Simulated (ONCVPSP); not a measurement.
## How hard is this At ONCV potential?

At, optimised norm-conserving Vanderbilt (ONCV), made with ONCVPSP 4.0.1 (BLYP, fully relativistic). Core [Kr] 4d10 4f14, reference 5s2 5p6 5d10 6s2 6p4.5 (charge +0.5). Waves: 5s+6s: rc 1.30 bohr, ncon 3, nbas 7, qcut 9.6 1/bohr, 2 projectors; 5p+6p: rc 1.25 bohr, ncon 4, nbas 7, qcut 11.9 1/bohr, 2 projectors; 5d: rc 1.20 bohr, ncon 5, nbas 8, qcut 8.3 1/bohr, 2 projectors, debl 0.7 Ha. Local part: polynomial inside 1.00 bohr (lpopt 3, dvloc0 1 Ha). Core correction: none.

Open shells are filled in proportion to 2j + 1.

In the d channel the program set the typed energies aside and used -1.539, 0.250 Ha (j = l + 1/2; the other j can differ).

Task: For each optimised wave give the share of its norm inside rc, the residual kinetic energy above qcut (Ha) and the cutoffs (Ha) for errors of 10, 1, 0.1 and 0.01 mHa per electron.

Result:

```
               wave  norm inside rc  residual KE  10 mHa  1 mHa  0.1 mHa  0.01 mHa
                 5s           0.967      5.1e-06    27.7   34.3     39.5      44.1
                 6s           0.128      9.6e-06    27.1   34.9     40.6      47.0
           5p j=3/2           0.865      7.1e-07    39.1   49.4     57.2      63.3
           6p j=3/2           0.046      3.9e-07    30.0   44.6     54.7      62.2
           5p j=1/2           0.925      7.5e-07    36.5   48.3     56.7      63.1
           6p j=1/2           0.062      1.3e-06    23.4   46.0     56.6      64.4
           5d j=5/2           0.610      1.2e-03    22.8   40.6    138.0     161.6
d projector 2 j=5/2           0.051      1.1e-04    18.5   24.5     38.7     176.5
           5d j=3/2           0.646      9.8e-04    24.2   34.0    138.3     162.5
d projector 2 j=3/2           0.050      8.3e-05    19.7   25.8     32.4     133.4
```

The occupied waves need 49 Ha and 138 Ha for 1 and 0.1 mHa.

Timing: the ONCVPSP run behind this took 4.9 s (wall time) on one thread (processor not recorded).
